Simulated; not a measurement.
The numbers below are computed, except where a source is named.
Species: the vanadium ion V4+. Configuration: [Ne] 3s2 3p5.75 3d1 4f0.25 (fractional occupations, a model configuration).

Code: a radial shooting solver on a logarithmic mesh with Libxc functionals. Model: scalar-relativistic Kohn-Sham, r2SCAN, spin-polarised, spherical densities, finite nucleus; open shells are filled with parallel spins first; meta-GGA in the generalised Kohn-Sham scheme; Fermi nuclear charge, rms radius 3.6002 fm.

Energy parts (eV):
| part | energy |
|---|---|
| total | -25712.720 |
| kinetic | 25955.914 |
| electron-nucleus | -60081.083 |
| Hartree | 9600.038 |
| exchange-correlation | -1187.589 |

Orbitals (lengths in bohr, moments of r in powers of bohr):
orbital	occ.	eigenvalue (eV)	<1/r>	<r^2>
1s up	1	-5446.549	22.84	0.005941
1s down	1	-5446.405	22.84	0.005941
2s up	1	-672.2854	4.817	0.1117
2s down	1	-671.5646	4.821	0.1115
2p up	3	-570.1789	4.703	0.09235
2p down	3	-569.5214	4.706	0.09214
3s up	1	-130.0367	1.533	0.9638
3s down	1	-127.7793	1.527	0.9701
3p up	3	-101.8696	1.419	1.074
3p down	2.75	-99.6288	1.414	1.081
3d up	1	-58.6845	1.182	1.353
3d down	0	-56.3573	1.183	1.350
4f up	0.25	-16.6955	0.2995	16.27

The highest occupied level is 4f up at -16.696 eV. The configuration is held as typed, so some empty levels lie below it. The spin density at the nucleus is -0.1627 e/bohr^3 (1s -0.1565, 2s -0.5328, 3s 0.5266). Spin moment in Bohr magnetons: 1.5.

Timing: the calculation behind this took 0.11 s on one thread (processor not recorded).
